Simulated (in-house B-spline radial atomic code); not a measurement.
## RPA and G0W0 on TPSS: No+

Configuration [Rn] 5f14 7s1, highest spin, mean-field start TPSS. Computed with a B-spline radial code for spherical atoms: all electrons, scalar-relativistic (spin-free one-electron X2C), finite nucleus, each spin shell either full or empty, empty states to l = 9 with an (l + 1/2)⁻⁴ tail; G0W0 by contour deformation at full frequency.

Without the two-electron picture change, the correlation of inner shells comes somewhat too large for so heavy an element.

RPA overbinds a lone outer s electron by self-correlation, and G0W0 tends to as well.

Command:
```bash
python run_gw.py task.json out
```
Settings (radii: box in bohr, nucleus in fm):
```
Z                        102
electrons                101
configuration            [Rn] 5f14 7s1
hamiltonian              x2c
method                   tpss,tpss
lmax                     9
rms_radius               5.89892
spin_polarised           True
box_radius               23.78
intervals                69
ion_configuration        [Rn] 5f14
```

Time taken, with all properties: 30 s on 1 thread of Arm Neoverse N1, on a shared host.

Energies (hartree):

```tsv
term	value
mean-field total	-36598.50706
Hartree-Fock functional on these orbitals	-36588.77203
direct second order	-11.679
second-order exchange	2.7875
SOSEX correction	2.5652
```

**Question.** What is the RPA correlation energy, and what remains with SOSEX?

**Answer.** RPA gives -9.8891 hartree (-2.66 eV per electron); RPA + SOSEX gives -7.3239, and the second-order doubles -8.891 hartree (no singles). SOSEX takes back 26 % of the RPA value.

Quasi-particle levels (eV):

```csv
level,occupied,mean field,Σx - vxc,Σc,QP weight,G0W0
7s up,yes,-9.861,-2.09,?,?,?
7s down,no,-9.023,4.27,-2.15,0.875,-6.901
```

G0W0 = mean field + (Σx - vxc) + Σc, with Σc (partial-wave tail included) taken at the quasi-particle energy. Only the outer levels were computed. Levels of low weight are left out.

**Question.** Where does G0W0 put 7s up?

**Answer.** At -13.203 eV, with Σc = -1.25 eV and a quasi-particle weight of 0.908. The tabulated removal energy is 12.93 ± 0.04 eV (NIST, tabulated theory); the calculation leaves out spin-orbit coupling, Breit and QED terms, and what these don't explain is the method's own error.

**Question.** What does it cost to remove one electron (to [Rn] 5f14) by differences of total energies, each species on its own start (correlation terms add to the Hartree-Fock functional)?

**Answer.** TPSS 12.676 eV, Hartree-Fock functional 11.650 eV, + RPA 13.204 eV, + RPA + SOSEX 12.675 eV, + second order 14.229 eV. Tabulated: 12.93 ± 0.04 eV (NIST, tabulated theory); the calculation leaves out spin-orbit coupling, Breit and QED terms, and what these don't explain is the method's own error.
